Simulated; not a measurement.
All-electron atom: Hs5+ in [Rn] 5f14 6d3. All-electron calculation, scalar-relativistic Kohn-Sham, PBE, spin-unpolarised, spherical densities, point nucleus. Program: a radial shooting solver on a logarithmic mesh with Libxc functionals.

Normalised radial functions P(r) = r R(r), r in bohr:

```
   r/bohr * 6d, o 7s (the largest magnitude, 0.892, reaches the edge; | marks zero, & curves that meet)
0.0004633                             *o
 0.000633                             *o
0.0008648                             * o
 0.001181                             * o
 0.001614                             * o
 0.002205                             * o
 0.003012                             * o
 0.004115                             * o
 0.005622                             * o
 0.007681                             *o
  0.01049                             &
  0.01422                            o|*
  0.01943                          o  |*
  0.02654                         o   | *
  0.03626                          o  |   *
  0.04954                             o     *
  0.06768                             |   o  *
  0.09245                             |   o*
   0.1263                             &
   0.1726                      *o     |
   0.2357                     *   o   |
   0.3221                             *     o
     0.44                             |       o   *
   0.6011                        o    |          *
   0.8212               o         *   |
    1.122        *                o   |
    1.533  *                          |               o
    2.094         *                   |                        o
     2.86                    *        |                o
    3.908                           * |     o
    5.339                             *o
    7.293                             &
```

6d: eigenvalue -56.664 eV, 3 radial nodes at r = 0.124, 0.319, 0.764 bohr, <r> = 1.70 bohr, 90 % of the charge inside 2.46 bohr. 7s (empty): eigenvalue -53.506 eV, 6 radial nodes at r = 0.0110, 0.0477, 0.124, 0.268, 0.547, 1.19 bohr, <r> = 2.21 bohr, 90 % of the charge inside 3.09 bohr.

Timing: the run behind this took 0.29 s (wall time) on one thread (processor not recorded).
